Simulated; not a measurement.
The numbers below are computed, except where a source is named.
Correlation energies from several functionals, in hartree. Species: Cl2+ [Ne] 3s2 3p3; Sn3+ [Kr] 4d10 5s1; Ra [Rn] 7s2; Bk4+ [Rn] 5f7. Code: a radial shooting solver on a logarithmic mesh with Libxc functionals. Model: non-relativistic Kohn-Sham, exchange-only B88, spin-polarised, spherical densities, point nucleus. Every spin shell is full or empty, so the densities are truly spherical. Functionals are evaluated on that one density, not self-consistently.

| functional | Cl2+ | Sn3+ | Ra | Bk4+ |
|---|---|---|---|---|
| PW92 | -1.1949 | -4.6196 | -9.1803 | -10.083 |
| VWN5 | -1.2011 | -4.6401 | -9.2162 | -10.123 |
| PZ | -1.1888 | -4.6173 | -9.1915 | -10.087 |
| Wigner | -0.70530 | -2.5169 | -4.7320 | -4.9885 |
| Chachiyo | -1.1709 | -4.5601 | -9.0830 | -9.9738 |
| PBE | -0.55315 | -2.5662 | -5.4244 | -6.0053 |
| PBEsol | -0.65032 | -2.9012 | -6.0688 | -6.6972 |
| LYP | -0.60577 | -2.4344 | -4.7543 | -5.1593 |
| PW91 | -0.61166 | -2.7759 | -5.8169 | -6.4364 |
| AM05 | -1.0832 | -4.3070 | -8.6598 | -9.5432 |
| OP (B88) | -0.57940 | -2.3721 | -4.6588 | -5.0856 |
| TPSS | -0.55929 | -2.5666 | -5.4228 | -6.0025 |
| r2SCAN | -0.55798 | -2.5665 | -5.4866 | -6.0648 |

Timing: 4 timed runs behind this needed 0.18 to 0.45 s of wall time each, on one thread (processor not recorded).
